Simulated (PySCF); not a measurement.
triethylamine (C6H15N), singlet, geometry from GFN2-xTB. Base run: PySCF with B3LYP/3-21G.

PySCF was given this input:
```python
from pyscf import gto, scf, dft

mol = gto.M(
    atom='''
C    -1.657347    1.962932   -0.087266
C    -0.582489    1.153588   -0.804510
N     0.235925    0.364944    0.103015
C    -0.504080   -0.596040    0.902047
C    -1.194311   -1.738324    0.145011
C     1.392961   -0.185355   -0.585318
C     2.416122   -0.798031    0.364719
H    -1.224894    2.472324    0.769766
H    -2.063240    2.707117   -0.768481
H    -2.476661    1.334531    0.251694
H    -1.049892    0.535263   -1.591671
H     0.094425    1.853335   -1.304804
H     0.192266   -1.019775    1.628118
H    -1.253822   -0.039628    1.467663
H    -0.470196   -2.340082   -0.399006
H    -1.926483   -1.353022   -0.560593
H    -1.709114   -2.381759    0.854174
H     1.109901   -0.928626   -1.352025
H     1.869945    0.649902   -1.107796
H     2.080297   -1.754137    0.757325
H     3.350003   -0.961934   -0.167838
H     2.600855   -0.120737    1.194264
''',
    basis='3-21g',
    charge=0,
    spin=0,
    verbose=4,
)

mf = dft.RKS(mol)
mf.xc = 'b3lyp'
mf.kernel()
mf.analyze()
```

The base run was repeated with changes; each row names its change, and settings that it needs were set with it.

```csv
change,ΔE vs base (mEh),fitting functions,dipole (D)
base,0.000,-,0.56
only_dfj = on; auxbasis = def2-universal-jfit,-0.717,508,0.56
auxbasis = even-tempered beta=1.6,-10.470,701,0.56
auxbasis = default (with mf = mf.density_fit()),-0.288,797,0.56
auxbasis = def2-universal-jfit,0.005,508,0.56
auxbasis = cc-pvqz-jkfit,-0.076,1507,0.56
auxbasis = cc-pvtz-ri,-0.121,1017,0.56
auxbasis = even-tempered beta=2.0,-11.372,488,0.57
auxbasis = def2-svp-ri,-11.030,546,0.56
auxbasis = cc-pvdz-jkfit,-0.333,835,0.56
```

A fitting set is made for a task (jfit for Coulomb, jkfit for Coulomb and exchange, ri for correlation) and for a family of orbital bases.
